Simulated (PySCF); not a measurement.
# Finite-field polarisability of At⁻ (astatine, charge -1)

[Rn], closed-shell 1S. All numbers are calculated (PySCF 2.14, a scalar-relativistic core potential, in def2-TZVPPD with the def2 core potential (60 electrons)). Frozen: 5s2 5p6 5d10. Energy changes in a uniform field (μhartree):

| axis | F (au) | HF | MP2 | CCSD | CCSD(T) |
| --- | --- | --- | --- | --- | --- |
| x | 0.0017 | -100.930 | -106.256 | -106.099 | -107.694 |
| x | 0.0034 | -403.861 | -425.190 | -424.572 | -430.961 |

(1) Derive α along x at CCSD(T) from the two fields.

(2) And the mean polarisability at each level?

The polarisability of an anion needs two sets of diffuse s and p functions; this basis lacks them, so these values show the method and not the converged property.

## Answers

(1) With ΔE = −αF²/2 − γF⁴/24, α = −(16 ΔE(F) − ΔE(2F))/(6F²) = 74.52 bohr³.

(2) HF 69.84, MP2 73.52, CCSD 73.41, CCSD(T) 74.52 bohr³.
